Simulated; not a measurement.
Basis sets compared for (EtBe-mu-H)2 (C₄H₁₂Be₂). The state is a singlet with charge 0. Geometry PBE-D4/def2-SVP. The program on 4 threads of AMD EPYC 9R45 on a shared host; times are rough, and most runs start from earlier orbitals.

Cartesian coordinates in Å:
```
Be 0.748 0.657 -0.686
Be -1.169 0.195 -0.240
C 2.367 1.025 -1.039
C 3.388 0.237 -0.187
C -2.769 -0.212 0.157
C -2.885 -1.254 1.293
H -0.228 1.219 0.285
H -0.190 -0.374 -1.204
H 2.571 0.832 -2.119
H 2.546 2.117 -0.901
H 3.289 -0.861 -0.327
H 4.441 0.493 -0.436
H 3.264 0.433 0.899
H -3.296 -0.600 -0.746
H -3.330 0.706 0.448
H -2.386 -2.212 1.033
H -3.941 -1.504 1.536
H -2.420 -0.897 2.236
```

Another isomer (singlet) lies 1.01 eV lower at PBE0-D4/def2-TZVP; other spin states weren't run for this one.

Binding counts from free atoms (Be singlet, C triplet, H doublet) in the same basis, without a counterpoise term.

| level | functions | energy (Eh) | HOMO (eV) | LUMO (eV) | binding per atom (eV) | wall time |
| --- | --- | --- | --- | --- | --- | --- |
| PBE-D4/def2-SVP | 134 | -188.6886 | -6.08 | -2.69 | 3.74 | 0.55 s |
| PBE0-D4/def2-SVP | 134 | -188.7426 | -7.43 | -1.91 | 3.72 | 0.65 s |

(1) Estimate the rows for PBE-D4/def2-TZVP (with forces), PBE0-D4/def2-TZVP.

Results:

(1) 
```tsv
level	functions	energy (Eh)	HOMO (eV)	LUMO (eV)	binding per atom (eV)	wall time
PBE-D4/def2-TZVP (with forces)	234	-188.8954	-6.14	-2.73	3.72	1.1 s
PBE0-D4/def2-TZVP	234	-188.9438	-7.44	-1.90	3.69	1.1 s
```
